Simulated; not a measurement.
Reactions of C4H8N2, SMILES `C#CN(C)CN`.

Gas-phase electronic energies from the program, PBE0-D4/def2-TZVP geometries. CBS: MP2 limit from def2 TZ/QZ plus the TZ coupled-cluster correction, frozen cores. This one scheme is used for every species, atoms too. No spin–orbit coupling; open shells (•) take unrestricted orbitals. Spin–orbit coupling would lower the free atoms: a little for C. For Se outer-core shells are correlated without core-valence functions, so the limit isn't a true one: a few kJ/mol of doubt a bond, and 10 to 20 or more in all where bonds break to atoms. Scalar relativity is left out up to krypton. Each species was taken in one conformer, which may not be the lowest.

| reaction | MP2/CBS(def2) (kcal/mol) | HF/CBS(def2) (kcal/mol) | CCSD(T)/CBS(def2) (kcal/mol) |
| --- | --- | --- | --- |
| `C#CN(C)CN` + CH₃OH → `COCN` + `C#CNC` | 4.1 | -0.2 | 2.7 |
| `C#CN(C)CN` → 4 C• + 8 H• + 2 N• | 1345.7 | 923.4 | 1320.5 |
| `C#CN(C)CN` → `C/N=C\C=N\C` | -16.7 | -22.3 | -20.7 |
| `C#CN(C)CN` → `CC1(N)CC1=N` | -9.7 | -6.7 | -10.8 |
| `C#CN(C)CN` + `SB(Cl)Cl` → `CSB(Cl)Cl` + `C#CNCN` | -3.5 | -3.1 | -3.3 |
| `C#CN(C)CN` + `[SiH3]S` → `C#CS[SiH3]` + `CNCN` | 0.0 | 2.7 | 0.4 |
| `C#CN(C)CN` + `BNC` → `BN(C)CN` + `C#CNC` | 3.4 | 3.6 | 2.8 |
| `C#CN(C)CN` → `CNCC=C=N` | -11.6 | -14.0 | -14.0 |
| `C#CN(C)CN` + `ClB(Cl)[SeH]` → `C[Se]B(Cl)Cl` + `C#CNCN` | -5.3 | -4.4 | -5.0 |
| `C#CN(C)CN` + H₂O → `C#CO` + `CNCN` | 18.6 | 12.4 | 16.2 |

Largest T1 diagnostic: 0.013, for `C#CO`.

Wall times of runs on species here (3 to 14 atoms): PBE0-D4/def2-TZVP relaxation (19 runs), 0.8 to 63 s each; PBE0-D4/def2-TZVP vibrational analysis (13 runs), 0.8 s to 3.2 min each. They ran on 2 to 4 threads of various AMD EPYC and Arm Neoverse processors (where recorded). Some hosts were shared, and the program was a development build.
